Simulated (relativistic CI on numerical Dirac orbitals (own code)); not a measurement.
## Slater and spin-orbit integrals, Th39+

Computed by Dirac-Coulomb-Breit CI, KLI orbitals optimised for each configuration, model QED, unscaled Slater integrals (own radial code, finite nucleus).

Slater integrals F^k, G^k are unscaled and averaged over j, outside the closed core [Ar] 3d10 4p6 4d10; ζ comes from projecting the Hamiltonian with its Breit term on Σ l·s of the shell.

- 4s2.4f5: F^2(4f,4f) = 329830, F^4(4f,4f) = 215710, F^6(4f,4f) = 157990, ζ(4f) = 27846 cm⁻¹; <r>(4f) = 0.3204, <r^2>(4f) = 0.1171 (bohr units).
- 4s2.4f4.5s: F^2(4f,4f) = 332340, F^4(4f,4f) = 217450, F^6(4f,4f) = 159300, ζ(4f) = 28335, G^3(4f,5s) = 43359 cm⁻¹; <r>(4f) = 0.3184, <r^2>(4f) = 0.1155, <r>(5s) = 0.5753, <r^2>(5s) = 0.3695 (bohr units).
- 4s2.4f4.5p: F^2(4f,4f) = 332510, F^4(4f,4f) = 217580, F^6(4f,4f) = 159390, ζ(4f) = 28384, F^2(4f,5p) = 134010, G^2(4f,5p) = 38253, G^4(4f,5p) = 37080, ζ(5p) = 454830 cm⁻¹; <r>(4f) = 0.3182, <r^2>(4f) = 0.1154, <r>(5p) = 0.6084, <r^2>(5p) = 0.415 (bohr units).

Averages of the first 8 configurations, taken without configuration mixing, which lowers the lowest level and can move excited configurations by several eV; other configurations of the list can lie among them:

| Configuration | Parity | States | Average energy above the lowest level (eV) |
| --- | --- | --- | --- |
| 4s2.4f5 | odd | 2002 | 44.6 |
| 4s2.4f4.5s | even | 2002 | 354.1 |
| 4s2.4f4.5p | odd | 6006 | 480.0 |
| 4s2.4f3.5s2 | odd | 364 | 678.2 |
| 4s2.4f3.5s.5p | even | 4368 | 800.3 |
| 4s.4f6 | even | 6006 | 1043.0 |
| 4s2.4f3.5p2 | odd | 5460 | 930.0 |
| 4s2.4f4.6s | even | 2002 | 886.9 |

Cost: the run behind this took 1 s on one thread (processor not recorded).
